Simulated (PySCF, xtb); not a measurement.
imidazole (C3H4N2), SMILES c1c[nH]cn1.

Harmonic wavenumbers (cm⁻¹) from GFN2-xTB run with xtb at its own minimum, in rising order: 573, 622, 651, 762, 801, 838, 874, 888, 1061, 1075, 1111, 1168, 1216, 1345, 1382, 1450, 1527, 3171, 3172, 3186, 3466.

Q: What does PySCF with r2SCAN-D4/def2-SVP give at its own minimum? (Estimate from the structure and the level; the computed values follow.)

A: 560, 653, 691, 725, 799, 867, 903, 943, 1073, 1093, 1138, 1194, 1273, 1386, 1442, 1513, 1560, 3241, 3244, 3277, 3642. Paired by order, the mean absolute difference is 47 cm⁻¹ and the zero-point energies are 43.4 and 44.6 kcal/mol.
